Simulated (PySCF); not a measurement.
# Telling isomers of C$_{6}$H$_{13}$NSi apart by NMR

PySCF 2.14 calculation with shielding tensors at PBE0/pcSseg-1 (GIAO) and GFN2-xTB structure; equivalent nuclei averaged, single conformer, isolated molecule, non-relativistic.

δ = σ(ref) − σ, references computed at the same level: ¹H (31.72 ppm) and ¹³C (186.93 ppm) against TMS. Where no couplings were computed, multiplicities follow the n + 1 count of equivalent neighbours, and m marks all less simple cases (inequivalent or close neighbours, rings, F or P nearby). Shifts are as computed. Against solution values, carbons near 30 ppm lie about +3 ppm off and those near 130 ppm about +5 ppm. Of 1211 compounds with measured shifts, 218 miss one by over three times the rms of a fit or turn the order of signals round; such compounds aren't used in these exercises.

(1) Tabulate the signals of `C=C[Si@@H]1C[C@H]1N(C)C`, `C=C[C@H](C)N([SiH3])C=C` and their relative energies.

(2) What is the quickest way to tell C=C[Si@@H]1C[C@H]1N(C)C from C=C[C@H](C)N([SiH3])C=C?

Answers

(1) 
```tsv
SMILES	carbon types	δC	δH	E rel. (kcal/mol)
C=C[Si@@H]1C[C@H]1N(C)C	2×CH 2×CH2 2×CH3	140.2, 137.6, 52.1, 48.7, 12.3	6.40 (m, 1H), 6.27 (m, 1H), 5.79 (m, 1H), 3.22 (m, 1H), 2.33 (s, 6H), 1.95 (m, 1H), 1.08 (m, 1H), 0.82 (m, 1H)	21.0
C=C[C@H](C)N([SiH3])C=C	3×CH 2×CH2 1×CH3	153.5, 145.9, 121.7, 90.2, 61.1, 21.0	6.42 (m, 1H), 6.30 (m, 1H), 5.53 (m, 1H), 5.39 (m, 1H), 4.73 (s, 3H), 4.20 (m, 1H), 4.04 (m, 1H), 3.75 (m, 1H), 1.25 (d, 3H)	0.0
```

Energies are electronic energies at PBE0/pcSseg-1 on these geometries, without zero-point or thermal terms, each for the one conformer computed, which needn't be the lowest.

(2) Count the carbon signals: 5 against 6. The first has a three-membered-ring carbon (CH2) at 12.3 ppm, the second a β carbon of an enol-ether or enamine type C=C (CH2) at 90.2 ppm. Their most deshielded carbons lie at 140.2 and 153.5 ppm.

Cost: of two timed runs behind this (PBE0/pcSseg-1 NMR shielding; inputs of 21 atoms), the shorter needed 40 s of wall time and the longer 59 s, on one thread of AMD EPYC 7R43 or Intel Xeon 6975P-C. The hosts were shared, so the times are rough.
